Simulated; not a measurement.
Relaxed structures of C2H5BO, singlet (PBE0-D4/def2-TZVP; forces vanish, vibrations not checked; lower isomers may exist, and structures with a doubtful reference or unclear bonds are left out; Å). Basis: def2-TZVPP; cores frozen in the correlated methods.

Q: Rank them by CCSD(T) energy, lowest first, and give each one's height above the lowest. Links in brackets join atoms within 1.22 times the sum of their covalent radii (1.1 for two metals). (An estimate is asked for; the value comes from the calculation.)
A.
C₂H₅BO ([BH2][CH][CH][OH])
```
9
angstrom
B -0.8204 0.7114 -0.9505
C -0.2235 0.3006 0.3692
C 0.6093 -0.7627 0.4933
O 1.0061 -1.5647 -0.4828
H -1.5540 1.6480 -1.0594
H -0.4275 0.8331 1.2923
H 0.5939 -1.2559 -1.3061
H 1.0454 -1.0672 1.4419
H -0.5700 0.0933 -1.9593
```
B.
C₂H₅BO ([BH]1[CH][CH2][OH]1)
```
9
angstrom
B -0.7160 0.7903 -0.5863
C -0.3029 0.6750 0.7680
C 0.6002 -0.4624 0.4692
O 0.3010 -0.4175 -1.0073
H -1.3485 1.2794 -1.4634
H -0.4249 1.1596 1.7220
H 1.6824 -0.3264 0.5672
H 0.3305 -1.4636 0.8315
H -0.1217 -1.2345 -1.3008
```
C.
C₂H₅BO ([CH2][CH][BH][OH])
```
9
angstrom
B -0.6966 0.7214 -0.3007
C 0.0487 -0.6109 -0.5794
C 0.9462 -1.1223 0.2643
O -0.4257 1.3904 0.8500
H -1.5033 1.1763 -1.0703
H -0.9292 2.2013 0.9406
H 1.1908 -0.6147 1.1929
H 1.4685 -2.0545 0.0687
H -0.1616 -1.1573 -1.4967
```
D.
C₂H₅BO ([BH][CH][CH2][OH])
```
9
angstrom
B -0.9303 1.2782 -0.5095
C -0.3082 0.5776 0.5056
C 0.6641 -0.5494 0.3385
O 0.6696 -1.0734 -0.9749
H -1.4872 1.8869 -1.3462
H -0.5512 0.8698 1.5287
H 1.6876 -0.2074 0.5210
H 0.4587 -1.3391 1.0751
H -0.2031 -1.4432 -1.1383
```

A: By the calculation: C (0.0 kJ/mol), A (168.3 kJ/mol), B (273.9 kJ/mol), D (295.7 kJ/mol). Heights count from the lowest.

T1 diagnostic: at most 0.015. The restricted Hartree–Fock reference is unstable towards an unrestricted one at one or more of these structures.

For scale, one of the runs: CCSD(T)/def2-TZVPP, 194 basis functions, launched by `dft run in.yaml --threads 2 --pin off --events-out ev --progress --plain --max-ram 4352MiB`. The run took 67 s on 2 CPU threads of an Arm Neoverse V1 (shared host), with 2.3 GiB of host memory at its peak.
